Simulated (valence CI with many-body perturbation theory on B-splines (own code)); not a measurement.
The numbers below are computed, except where a source is named.
# Energy levels of Ac75+

Level of theory: valence CI with perturbative core correlation (CI+MBPT): four valence electrons over a frozen Dirac-Fock core [Ne], a basis of 11 s, 11 p, 10 d, 8 f, 5 g, 2 h functions for each j, with the one-electron correlation potential Σ1 (screened to all orders), the two-electron term Σ2, the three-electron term Σ3, Breit, model QED; selected single and double excitations, second order for the rest, scaled by the run's own slope (own B-spline code, finite nucleus).

No measured spectrum was set against this ion. As an estimate, large intervals hold to a few tenths of a per cent, small ones and those within an open d or f shell to about a per cent. Among the levels kept, up to 590 cm⁻¹ of a level comes from second order outside the variational space, and about a tenth of that is noise between levels of different J, which matters for small intervals.

Levels 136 to 165 of 165, with energies above the lowest level, (3s^2 3p1/2^2) J=0. "Leading %" is the weight of the configuration and term that name the level; weights of strongly mixed levels are sums over their largest components and can fall short. In the jj column 3d3/2^4 stands for four electrons in 3d with j = 3/2.

| No. | Configuration | Term | J | E (eV) | Leading % | Second component | Leading jj |
| --- | --- | --- | --- | --- | --- | --- | --- |
| 136 | 3s3p²3d | ³P | 0 | 3344.9 | 67 | 28 % 3s3p²3d ¹S | 3s 3p3/2^2 3d5/2 (96 %) |
| 137 | 3s3p²3d | ³P | 1 | 3353.5 | 42 | 19 % 3s3p²3d ³S | 3s 3p3/2^2 3d5/2 (98 %) |
| 138 | 3s3p²3d | ³D | 3 | 3354.5 | 42 | 21 % 3s3p²3d ¹F | 3s 3p3/2^2 3d5/2 (98 %) |
| 139 | 3s3p²3d | ³D | 3 | 3376.3 | 74 | 6 % 3s3p²3d ³F | 3s 3p3/2^2 3d5/2 (99 %) |
| 140 | 3s3p²3d | ³P | 2 | 3376.9 | 32 | 30 % 3s3p²3d ³D | 3s 3p3/2^2 3d5/2 (97 %) |
| 141 | 3p³3d | ³F° | 2 | 3379.4 | 40 | 18 % 3p³3d ³D° | 3p1/2 3p3/2^2 3d3/2 (84 %) |
| 142 | 3s3p²3d | ³F | 4 | 3380.9 | 61 | 17 % 3s3p²3d ¹G | 3s 3p3/2^2 3d5/2 (99 %) |
| 143 | 3p³3d | ⁵D° | 1 | 3385.8 | 40 | 38 % 3p³3d ³D° | 3p1/2 3p3/2^2 3d3/2 (92 %) |
| 144 | 3p³3d | ⁵D° | 0 | 3392.5 | 50 | 21 % 3p³3d ³P° | 3p1/2 3p3/2^2 3d3/2 (91 %) |
| 145 | 3s3p²3d | ³D | 3 | 3393.5 | 50 | 18 % 3s3p²3d ¹F | 3s 3p3/2^2 3d5/2 (99 %) |
| 146 | 3s3p²3d | ¹D | 2 | 3395.0 | 45 | 28 % 3s3p²3d ³D | 3s 3p3/2^2 3d5/2 (98 %) |
| 147 | 3p³3d | ³F° | 3 | 3396.6 | 32 | 29 % 3p³3d ³G° | 3p1/2 3p3/2^2 3d3/2 (92 %) |
| 148 | 3p³3d | ³G° | 4 | 3399.8 | 43 | 34 % 3p³3d ¹G° | 3p1/2 3p3/2^2 3d3/2 (87 %) |
| 149 | 3s3p²3d | ¹P | 1 | 3411.1 | 36 | 29 % 3s3p²3d ³P | 3s 3p3/2^2 3d5/2 (98 %) |
| 150 | 3p³3d | ⁵D° | 2 | 3417.4 | 21 | 12 % 3p³3d ¹D° | 3p1/2 3p3/2^2 3d3/2 (67 %) |
| 151 | 3s3p3d² | ⁵D° | 1 | 3420.0 | 22 | 16 % 3p³3d ³P° | 3s 3p3/2 3d3/2^2 (59 %) |
| 152 | 3p³3d | ³F° | 2 | 3425.6 | 51 | 14 % 3p³3d ¹D° | 3p1/2 3p3/2^2 3d3/2 (76 %) |
| 153 | 3p³3d | ³D° | 3 | 3426.1 | 16 | 13 % 3p³3d ¹F° | 3p1/2 3p3/2^2 3d3/2 (62 %) |
| 154 | 3s3p²3d | ¹D | 2 | 3426.5 | 35 | 26 % 3s3p²3d ³P | 3s 3p3/2^2 3d5/2 (97 %) |
| 155 | 3s3p3d² | ⁵D° | 0 | 3441.0 | 70 | 20 % 3s3p3d² ³P° | 3s 3p3/2 3d3/2^2 (91 %) |
| 156 | 3s3p3d² | ⁵F° | 3 | 3449.4 | 17 | 15 % 3s3p3d² ⁵G° | 3s 3p3/2 3d3/2^2 (76 %) |
| 157 | 3p³3d | ³S° | 1 | 3450.1 | 16 | 14 % 3p³3d ³P° | 3p1/2 3p3/2^2 3d3/2 (61 %) |
| 158 | 3s3p3d² | ⁵F° | 2 | 3454.5 | 19 | 12 % 3s3p3d² ⁵D° | 3s 3p3/2 3d3/2^2 (60 %) |
| 159 | 3s3p3d² | ³F° | 4 | 3455.0 | 26 | 22 % 3s3p3d² ³G° | 3s 3p3/2 3d3/2^2 (86 %) |
| 160 | 3p³3d | ³D° | 1 | 3461.0 | 23 | 18 % 3s3p3d² ⁵D° | 3p1/2 3p3/2^2 3d3/2 (67 %) |
| 161 | 3s3p3d² | ³P° | 2 | 3484.1 | 26 | 17 % 3s3p3d² ⁵P° | 3s 3p3/2 3d3/2^2 (78 %) |
| 162 | 3s3p3d² | ³D° | 1 | 3498.4 | 35 | 12 % 3s3p3d² ¹P° | 3s 3p3/2 3d3/2^2 (81 %) |
| 163 | 3s3p3d² | ³F° | 2 | 3500.8 | 42 | 14 % 3s3p3d² ¹D° | 3s 3p3/2 3d3/2^2 (86 %) |
| 164 | 3s3p3d² | ³G° | 3 | 3506.9 | 40 | 13 % 3s3p3d² ¹F° | 3s 3p3/2 3d3/2^2 (79 %) |
| 165 | 3s3p3d² | ³P° | 1 | 3541.6 | 20 | 17 % 3s3p3d² ³D° | 3s 3p3/2 3d3/2^2 (81 %) |

Cost: the calculation behind this took 2.2 min on one thread of Intel Xeon Platinum 8488C (Sapphire Rapids). The host was shared, so the time is rough.
